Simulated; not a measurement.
Basis-set extrapolation for C₃H₇ClSi (`[SiH3][C@H]1C[C@@H]1Cl`) (PBE0-D4/def2-TZVP geometry, frozen core). Multiplicity 1, RHF reference.

|  | def2-TZVPP | def2-QZVPP |
| --- | --- | --- |
| HF | -866.139851 | -866.166960 |
| MP2 correlation | -0.820134 | -0.880079 |
| CCSD(T) correlation | -0.914529 | not run |

Energies in hartree. Use E(X) = E(∞) + A·exp(−7.88·√X) for Hartree–Fock and E(X) = E(∞) + B·X^(−2.97) for correlation, with X = 3 and 4, and add CCSD(T) minus MP2 of the smaller set to the MP2 limit.

Question: What is the CCSD(T) energy at the basis-set limit?

Answer: HF limit: -866.166960 + (-0.027109) × 0.13774 = -866.17069. MP2 limit: -0.880079 + (-0.059945) × 0.74074 = -0.92448. Higher-order term: -0.914529 − (-0.820134) = -0.09440. Total: -867.18957 hartree, 354.9 kJ/mol below CCSD(T)/def2-TZVPP.

Wall times of runs on this molecule (12 atoms): PBE0-D4/def2-TZVPP single point, 2.6 s; CCSD(T)/def2-TZVPP single point, 1.7 min. They ran on 4 threads of Intel Xeon Platinum 8488C. The hosts were shared with other jobs. The program was a development build.
